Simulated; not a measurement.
Values are calculated unless marked as measured or tabulated.
Species: Lv I. Configuration: [Rn] 5f14 6d10 7s2 7p4 (a chosen configuration; the ground configuration is not known). Code: a radial shooting solver on a logarithmic mesh with Libxc functionals. Model: Dirac Kohn-Sham, LDA (Slater exchange, Perdew-Wang correlation), spin-unpolarised, spherical densities, finite nucleus; open shells fill j = l - 1/2 first; Fermi nuclear charge, rms radius 6.12 fm (estimated from 0.836 A^(1/3) + 0.57 fm).

Unscreened Slater integrals over Kohn-Sham orbitals (hartree). Large and small components are both included.

| integral | value |
|---|---|
| F0(7p3/2,7p3/2) | 0.26417 |
| F2(7p3/2,7p3/2) | 0.14022 |
| F0(7p3/2,7p1/2) | 0.30468 |
| G2(7p3/2,7p1/2) | 0.12641 |
| F0(7p3/2,7s1/2) | 0.31794 |
| G1(7p3/2,7s1/2) | 0.12093 |
| F0(7p3/2,6d5/2) | 0.33139 |
| F2(7p3/2,6d5/2) | 0.10051 |
| G1(7p3/2,6d5/2) | 0.037738 |
| G3(7p3/2,6d5/2) | 0.031140 |
| F0(7p1/2,7p1/2) | 0.38125 |
| F0(7p1/2,7s1/2) | 0.41230 |
| G1(7p1/2,7s1/2) | 0.27537 |
| F0(7p1/2,6d5/2) | 0.44951 |
| G3(7p1/2,6d5/2) | 0.10260 |
| F0(7s1/2,7s1/2) | 0.45412 |
| F0(7s1/2,6d5/2) | 0.51018 |
| G2(7s1/2,6d5/2) | 0.17967 |
| F0(6d5/2,6d5/2) | 0.61826 |
| F2(6d5/2,6d5/2) | 0.33113 |
| F4(6d5/2,6d5/2) | 0.22385 |

The run behind this took 3 s (wall time) on one thread (processor not recorded).
